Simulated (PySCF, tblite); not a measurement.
Isomers of C3H8OSSi. Level: GFN2-xTB in tblite, geometry and Hessian alike; calculated harmonic values, unscaled, isolated species. The method is semi-empirical: single wavenumbers can be off by several per cent or more. Modes of hydrogen on silicon and sulfur can be 10 to 20 % off. One conformer each.

Electronic energies: PBE0/pcSseg-1 single points on the GFN2-xTB geometries (PySCF, gas phase).

```tsv
SMILES	electronic energy, lowest = 0 (kJ/mol)
C=C[Si@H](S)OC	32.8
[SiH3]O[C@@H]1CCS1	142.2
C=C[Si@@H](O)SC	0.0
CC(=S)CO[SiH3]	140.8
CO[C@H]1[SiH2]CS1	217.3
```

Question: How do GFN2-xTB zero-point energies change the relative energies?

Answer: 
```csv
SMILES,ZPE (kJ/mol),of it from modes above 1550 cm⁻¹,electronic (kJ/mol),"with ZPE, lowest = 0 (kJ/mol)",lowest mode (cm⁻¹),rings
C=C[Si@@H](O)SC,267.9,155.4,0.0,0.0,51,0
C=C[Si@H](S)OC,262.6,147.2,32.8,27.6,22,0
CC(=S)CO[SiH3],259.3,129.5,140.8,132.2,31,0
[SiH3]O[C@@H]1CCS1,265.2,130.3,142.2,139.6,43,1
CO[C@H]1[SiH2]CS1,266.3,133.9,217.3,215.7,63,1
```

The zero-point energies span 8.6 kJ/mol, from `CC(=S)CO[SiH3]` to `C=C[Si@@H](O)SC`. The order is unchanged.

Question: And how do the electronic energies of GFN2-xTB itself compare?

Answer: `C=C[Si@@H](O)SC` 58.4; `C=C[Si@H](S)OC` 55.4; `CC(=S)CO[SiH3]` 37.4; `[SiH3]O[C@@H]1CCS1` 0.0; `CO[C@H]1[SiH2]CS1` 209.8 kJ/mol, lowest = 0. Against the energies above, taken from the same isomer `C=C[Si@@H](O)SC`, the largest difference is 200.6 kJ/mol.

Question: What do entropy and thermal enthalpy add at 298.15 K and 1 bar (rigid rotor, harmonic oscillator, one conformer each)?

Answer: 
```json
{"SMILES": "C=C[Si@@H](O)SC", "point group": "C1", "symmetry number": "1", "S (J/(mol K))": "406.1", "H − H(0) (kJ/mol)": "28.01", "ZPE + H − H(0) − TS (kJ/mol)": "174.8"}
{"SMILES": "CC(=S)CO[SiH3]", "point group": "Cs", "symmetry number": "1", "S (J/(mol K))": "403.7", "H − H(0) (kJ/mol)": "26.29", "ZPE + H − H(0) − TS (kJ/mol)": "165.2"}
{"SMILES": "[SiH3]O[C@@H]1CCS1", "point group": "C1", "symmetry number": "1", "S (J/(mol K))": "375.2", "H − H(0) (kJ/mol)": "23.27", "ZPE + H − H(0) − TS (kJ/mol)": "176.6"}
{"SMILES": "CO[C@H]1[SiH2]CS1", "point group": "C1", "symmetry number": "1", "S (J/(mol K))": "368.4", "H − H(0) (kJ/mol)": "23.75", "ZPE + H − H(0) − TS (kJ/mol)": "180.2"}
```

Not tabulated: `C=C[Si@H](S)OC` (lowest mode only 22 cm⁻¹).

Wall-clock times with 14 atoms in the input: PBE0/pcSseg-1 NMR shielding in PySCF (5 runs), 18 to 75 s each. They ran on one thread of various Arm Neoverse and Intel Xeon processors. The hosts were shared with other jobs.
